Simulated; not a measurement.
Results of a calculation; reference values are marked as such.
Fr+, configuration [Rn]. Level of theory: Dirac Kohn-Sham, PBE, spin-unpolarised, spherical densities, point nucleus (a radial shooting solver on a logarithmic mesh with Libxc functionals).

Normalised radial functions P(r) = r R(r) (large component), r in bohr:

r,5d3/2,6p1/2
0.001421,0.0001,0.0092
0.00191,0.0002,0.0124
0.002589,0.0004,0.0171
0.003508,0.0008,0.0238
0.004717,0.0016,0.0329
0.006393,0.0032,0.0461
0.008664,0.0067,0.0638
0.01165,0.0136,0.0856
0.01579,0.0277,0.1108
0.02123,0.0536,0.1320
0.02877,0.1012,0.1379
0.03899,0.1783,0.1092
0.05241,0.2811,0.0329
0.07104,0.3874,-0.0855
0.09627,0.4200,-0.1832
0.1294,0.2800,-0.1608
0.1754,-0.0800,0.0277
0.2358,-0.4828,0.2400
0.3196,-0.5923,0.2214
0.4332,-0.1558,-0.1066
0.5824,0.5748,-0.4004
0.7893,1.0947,-0.2729
1.061,1.0595,0.2370
1.438,0.6554,0.7109
1.949,0.2670,0.7989
2.621,0.0713,0.5632
3.552,0.0104,0.2576
4.814,0.0007,0.0742
6.472,0.0000,0.0124

5d3/2: eigenvalue -65.487 eV, 2 radial nodes at r = 0.166, 0.463 bohr, <r> = 1.02 bohr, 90 % of the charge inside 1.50 bohr. 6p1/2: eigenvalue -20.785 eV, 4 radial nodes at r = 0.0574, 0.169, 0.399, 0.937 bohr, <r> = 2.04 bohr, 90 % of the charge inside 2.98 bohr.

The calculation behind this took 0.17 s of wall time on one thread (processor not recorded).
